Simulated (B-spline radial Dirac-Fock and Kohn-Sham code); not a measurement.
Model: Dirac-Fock orbitals of the configuration average with a finite nucleus. Program: a radial atomic solver.

Question: This computed X-ray form factor belongs to an atom or ion in its tabulated ground configuration. Which?

```
sin θ/λ (Å⁻¹)      f₀
         0.05  29.960
          0.3  28.609
         0.35  28.138
         0.45  27.043
          0.9  20.893
          1.4  14.565
          1.6  12.533
            3   5.685
            5   3.325
```

Answer: Ce²⁸⁺, with 30 electrons in [Ar] 3d10 4s2. f₀ tends to the number of electrons as s goes to zero, which the first rows give only roughly, and the rate of fall reflects the nuclear charge, 58.

Question: This computed X-ray form factor belongs to an atom or ion in its tabulated ground configuration. Which?

```
sin θ/λ (Å⁻¹)      f₀
         0.05  82.527
          0.2  76.252
         0.25  73.106
         0.35  66.361
          0.6  51.514
          0.7  46.893
            1  36.428
          1.2  31.322
          2.5  14.688
```

Answer: Pu¹¹⁺, with 83 electrons in [Xe] 4f14 5d10 5f1 6s2 6p2. f₀ tends to the number of electrons as s goes to zero, which the first rows give only roughly, and the rate of fall reflects the nuclear charge, 94.
